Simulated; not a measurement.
Valence configurations of Db (all share [Rn]). Method: scalar-relativistic Kohn-Sham, PBE, spin-polarised, spherical densities, finite nucleus; open shells are filled with parallel spins first (spin-orbit coupling, left out, can overturn this in heavy ions); Fermi nuclear charge, rms radius 5.96 fm (estimated from 0.836 A^(1/3) + 0.57 fm); computed with a radial shooting solver on a logarithmic mesh with Libxc functionals. Energies are relative to 5f14 6d3 7s2; eigenvalues in eV for spin up.

valence,E (eV),moment (Bohr magnetons),e(5f),e(6d),e(7p),e(7s)
5f14 6d3 7s2,0.000,3,-23.369,-3.458,-,-6.866
5f12 6d3 7s2 7p2,57.784,7,-41.573,-10.415,-3.511,-11.150
5f13 6d3 7s2 7p1,25.250,5,-32.263,-6.820,-2.485,-9.034
5f11 6d3 7s2 7p3,97.926,9,-51.170,-14.149,-4.494,-13.209
5f12 6d3 7s1 7p3,62.954,9,-43.055,-11.809,-4.244,-12.335
5f13 6d4 7s2,21.540,5,-28.867,-4.508,-,-7.287
5f14 6d3.5 7s1.5,0.903,4,-22.768,-3.304,-,-6.844
5f14 6d4 7s1,1.601,5,-22.166,-3.131,-,-6.786
5f12 6d4 7s1 7p2,56.051,9,-39.600,-9.578,-3.345,-10.798
5f13 6d4.5 7s1.5,21.938,6,-28.139,-4.241,-,-7.194

NIST lists [Rn] 5f14 6d3 7s2 as the ground configuration; this level of theory agrees among the configurations tried. The energies are those of spherical high-spin densities, not of single terms.

Cost: 10 timed runs behind this needed 0.27 to 0.3 s of wall time each (median 0.28 s), on one thread (processor not recorded).
